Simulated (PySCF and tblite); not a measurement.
Results of a calculation; reference values are marked as such.
PhCHF2, C₇H₆F₂, numbered as in [F:1][CH:2]([F:3])[c:4]1[cH:5][cH:6][cH:7][cH:8][cH:9]1.

First level. Conformers came from 90 starts (ETKDG and KDG, MMFF94s, GFN2-xTB); geometries are PBE0-D3(BJ)/def2-SVP. Weights use B3LYP-D3(BJ)/def2-SVPD (IEF-PCM, chloroform) energies plus GFN2-xTB zero-point and thermal terms (modes under about 100 cm⁻¹ blended into free rotors). Symmetry numbers and mirror images are counted. Conformers within 3 kcal/mol (GFN2-xTB free energy) were kept, 8 at most. GIAO shieldings: PBE0/pcSseg-1 (IEF-PCM, chloroform). Shifts are against TMS (¹H), TMS (¹³C), CFCl3 (¹⁹F) at the same level. Codes: tblite and PySCF.

It gives, at 298.15 K, with 2 conformers (largest weight 75 %): ¹H: 7.85 (H5/H9, 2H), 7.80 (H7, 1H), 7.79 (H6/H8, 2H), 6.64 (H2, 1H) ppm. ¹³C: 141.8 (C4), 138.0 (C7), 135.5 (C6/C8), 133.1 (C5/C9), 119.6 (C2) ppm. ¹⁹F: -122.1 (F1/F3) ppm.

Second level: PBE0-D3(BJ)/def2-SVP geometries, energies M06-2X/6-311G**, shieldings WP04/pcSseg-1, on up to 4 of the same conformers.

Problem. How do the averaged shifts change?

Solution. 
```csv
signal,first,second,change (ppm)
H2,6.64,6.52,-0.12
H5/H9,7.85,7.38,-0.47
H6/H8,7.79,7.25,-0.54
H7,7.80,7.25,-0.55
C2,119.6,121.2,1.6
C4,141.8,141.1,-0.8
C5/C9,133.1,131.4,-1.7
C6/C8,135.5,133.6,-1.9
C7,138.0,135.4,-2.6
F1/F3,-122.1,-131.6,-9.4
```

The largest weight becomes 80 %.

Unscaled ¹⁹F shifts at such levels can be off by tens of ppm; differences between conformers or isomers are more reliable. Shifts are unscaled: against experiment ¹³C can be off by 15 ppm or more and ¹H by 0.8 ppm.

Time and hardware: of two timed runs behind this (inputs of 15 atoms), the shorter took 89 s of wall time and the longer 3.2 min, on one thread of Arm Neoverse V2. The hosts were shared with other jobs, which can slow a run.
